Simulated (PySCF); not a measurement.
Molecule: SMILES F[C]([GeH2][CH2]N)(F)F, C2H6F3GeN.

Cartesian coordinates in Å; atom numbers follow the order of the lines, from 1:
```xyz
13

N     1.6442    0.3920    1.0989
C     1.3795    0.5350   -0.3045
Ge   -0.2218   -0.4929   -1.0346
C    -1.7463   -0.1411    0.2325
F    -2.9148   -0.6603   -0.1778
F    -1.5005   -0.6718    1.4516
F    -1.9609    1.1740    0.4384
H     1.8266   -0.5716    1.3562
H     0.8806    0.7394    1.6689
H     2.2642    0.2199   -0.8611
H     1.2123    1.5927   -0.5241
H    -0.1108   -1.9960   -0.9692
H    -0.7568   -0.1187   -2.3930
```

Frames of a GFN2-xTB Langevin trajectory at 600 K; GIAO PBE0/pcSseg-1 shieldings in PySCF, gas phase, non-relativistic; equivalent atoms averaged within each frame.

Scale: $^{15}$N (267.73 ppm) against NH3; $^{13}$C (186.93 ppm), $^{1}$H (31.72 ppm) against TMS; GeMe4 for $^{73}$Ge (1330.96 ppm); $^{19}$F (170.95 ppm) vs CFCl3 (reference shieldings calculated alike). The references are static minima.

**Question.** How do the shifts (ppm) fluctuate along the trajectory?

**Answer.** 
```tsv
time (fs)	N1	C4	C2	Ge3	F5/F6/F7	H10/H11	H12/H13	H8/H9
250	46.0	146.5	50.9	-189	-62.8	4.77	3.84	1.72
425	30.1	157.2	58.5	-136	-36.6	4.86	5.02	0.54
625	18.2	141.2	23.3	-132	-62.0	2.68	4.28	0.53
800	59.9	160.7	64.2	-165	-19.8	4.63	4.61	1.71
1000	58.6	145.5	54.4	-139	-44.1	4.41	4.75	2.43
mean of frames	42.6	150.2	50.3	-152	-45.1	4.27	4.50	1.39
standard deviation	18.2	8.3	15.9	25	18.1	0.91	0.45	0.83
```

5 frames give an uncertainty of the mean of about the standard deviation over 2.2 at best, since frames this close in time may not be independent; classical motion lacks zero-point vibration, and the reference would need the same averaging.

Time and hardware: 5 timed runs behind this (PBE0/pcSseg-1 NMR shielding; inputs of 13 atoms) took 14 to 15 s of wall time each (median 15 s), on one thread of Intel Xeon 6975P-C. The hosts were shared with other jobs, which can slow a run.
